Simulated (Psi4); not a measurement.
Conformational energy of C5H14SSi, SMILES CSC[Si](C)(C)C, singlet. Scanned: dihedral C1–S2–C3–Si4; all other coordinates were relaxed at GFN2-xTB. Points at φ and −φ are mirror images.

Geometry of the scan point at 60° (Å):
```
21

C      3.2668    -0.6588    -1.0069
S      1.5180    -0.9311    -0.6118
C      1.1570     0.5367     0.4078
Si     1.4071     2.2462    -0.4380
C      0.2671     3.4669     0.4813
C      0.9059     2.1368    -2.2724
C      3.2114     2.8427    -0.2407
H      3.8089    -0.4264    -0.0950
H      3.3659     0.1471    -1.7273
H      3.6372    -1.5858    -1.4330
H      0.1119     0.4038     0.6804
H      1.7465     0.4400     1.3200
H      0.5120     3.5235     1.5375
H      0.3626     4.4664     0.0700
H     -0.7762     3.1783     0.4017
H      1.4552     1.3617    -2.7981
H     -0.1502     1.9034    -2.3718
H      1.0861     3.0762    -2.7868
H      3.2853     3.8998    -0.4786
H      3.5612     2.7157     0.7801
H      3.9028     2.3163    -0.8912
```

Calculation: Psi4 with PBE-D3(BJ)/def2-SVP // GFN2-xTB.

Scanned values (°): -160, -140, -120, -100, -80, -60, -40, -20, 0, 20, 40, 60, 80, 100, 120, 140, 160, 180.

Question: Locate the minima and the barriers on this grid.

Answer: Lower than their neighbours: -100° (0.6 kcal/mol), 100° (0.6 kcal/mol), 180° (0.0 kcal/mol). Higher than their neighbours: -120° (1.3 kcal/mol), 0° (4.8 kcal/mol), 120° (1.3 kcal/mol). The whole profile spans 4.8 kcal/mol.
